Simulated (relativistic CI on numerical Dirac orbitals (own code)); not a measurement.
## Radial parameters of Th LXXXII

Computed by Dirac-Coulomb-Breit CI, KLI orbitals optimised for each configuration, model QED (radiative potential, 1s self-energy scaled to tabulated hydrogen-like ionisation energies), unscaled Slater integrals (own radial code, finite nucleus).

Slater integrals F^k, G^k are unscaled and averaged over j, outside the closed core 1s2; ζ comes from projecting the Hamiltonian with its Breit term on Σ l·s of the shell.

- 2s2 2p5: ζ(2p) = 1.889e+07 cm⁻¹; <r>(2p) = 0.05279, <r^2>(2p) = 0.003438 (bohr units).
- 2s2 2p4 3s: F^2(2p,2p) = 1.7529e+06, ζ(2p) = 1.9068e+07, G^1(2p,3s) = 197180 cm⁻¹; <r>(2p) = 0.05257, <r^2>(2p) = 0.003408, <r>(3s) = 0.1382, <r^2>(3s) = 0.02196 (bohr units).
- 2s2 2p4 3p: F^2(2p,2p) = 1.7521e+06, ζ(2p) = 1.9067e+07, F^2(2p,3p) = 508710, G^0(2p,3p) = 211860, G^2(2p,3p) = 224620, ζ(3p) = 5.3922e+06 cm⁻¹; <r>(2p) = 0.05259, <r^2>(2p) = 0.003411, <r>(3p) = 0.1374, <r^2>(3p) = 0.02202 (bohr units).

Averages of the first 10 configurations, taken without configuration mixing, which lowers the lowest level and can move excited configurations by several eV; other configurations of the list can lie among them:

| Configuration | Parity | States | Average energy above the lowest level (eV) |
| --- | --- | --- | --- |
| 2s2 2p5 | odd | 6 | 1172.7 |
| 2s 2p6 | even | 2 | 4177.2 |
| 2s2 2p4 3s | even | 30 | 14886.5 |
| 2s2 2p4 3p | odd | 90 | 15746.0 |
| 2p6 3s | even | 2 | 20897.6 |
| 2s2 2p4 3d | even | 150 | 16401.6 |
| 2p6 3p | odd | 6 | 21739.8 |
| 2p6 3d | even | 10 | 22396.0 |
| 2s 2p5 3s | odd | 24 | 17851.7 |
| 2s 2p5 3p | even | 72 | 18702.6 |

Time and hardware: the run behind this needed 0.91 s (wall time) on one thread (processor not recorded).
